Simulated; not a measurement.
Results of a calculation; reference values are marked as such.
All-electron atom: Mc0.5+ in [Rn] 5f14 6d(up 5, down 4.5) 7s2 7p3 (fractional occupations, a model configuration).

Level of theory: scalar-relativistic Kohn-Sham, BLYP, spin-polarised, spherical densities, finite nucleus; open shells are filled with parallel spins first (spin-orbit coupling, left out, can overturn this in heavy ions); Fermi nuclear charge, rms radius 6.1 fm (estimated from 0.836 A^(1/3) + 0.57 fm) (a radial shooting solver on a logarithmic mesh with Libxc functionals).

Energy parts (eV):
part                       energy
total                 -1372212.64
kinetic                1862209.08
electron-nucleus      -3697246.46
Hartree                 482418.95
exchange-correlation    -19594.20

Orbitals (lengths in bohr, moments of r in powers of bohr; r(90%) holds 90 % of the orbital's charge):
orbital  occ.  eigenvalue (eV)       <r>  r(90%)
1s up       1        -206873.1  0.009300  0.0179
1s down     1        -206873.0  0.009300  0.0179
2s up       1        -42703.53   0.03910  0.0621
2s down     1        -42703.50   0.03910  0.0621
2p up       3        -31428.09   0.04012  0.0662
2p down     3        -31428.05   0.04012  0.0662
3s up       1        -11530.11    0.1025   0.152
3s down     1        -11530.08    0.1025   0.152
3p up       3        -8534.298    0.1131   0.170
3p down     3        -8534.270    0.1131   0.170
3d up       5        -6818.052    0.1048   0.162
3d down     5        -6818.018    0.1048   0.162
4s up       1        -3347.053    0.2186   0.313
4s down     1        -3347.008    0.2186   0.313
4p up       3        -2379.132    0.2478   0.357
4p down     3        -2379.090    0.2478   0.357
4d up       5        -1727.151    0.2562   0.377
4d down     5        -1727.105    0.2562   0.377
4f up       7        -1135.771    0.2425   0.368
4f down     7        -1135.726    0.2425   0.368
5s up       1        -899.9071    0.4292   0.603
5s down     1        -899.8140    0.4292   0.603
5p up       3        -575.3554    0.5004   0.707
5p down     3        -575.2717    0.5004   0.707
5d up       5        -335.3167    0.5623   0.808
5d down     5        -335.2246    0.5622   0.808
6s up       1        -182.1721    0.8612    1.21
6s down     1        -181.9119    0.8609    1.21
5f up       7        -117.5180    0.6557   0.980
5f down     7        -117.3826    0.6554   0.980
6p up       3         -91.4453     1.075    1.52
6p down     3         -91.0774     1.074    1.52
6d up       5         -26.9778     1.460    2.15
6d down   4.5         -26.3491     1.448    2.13
7s up       1         -23.3186     2.029    2.91
7s down     1         -22.1844     2.013    2.89
7p up       3          -8.2632     3.024    4.45
7p down     0          -6.9096     3.097    4.62

The highest occupied level is 7p up at -8.263 eV. Summed over all electrons, <r^2> = 87.69 bohr^2, which gives a Langevin (diamagnetic) susceptibility term of -69.5 x 10^-6 cm^3/mol. The spin density at the nucleus is -135.0 e/bohr^3 (1s -5.6, 2s -0.5, 3s 3.0, 4s 2.4, 5s 0.9, 6s -28.2, 7s -107.1). Spin moment in Bohr magnetons: 3.5.

Run time: the run behind this took 0.35 s (wall time) on one thread (processor not recorded).
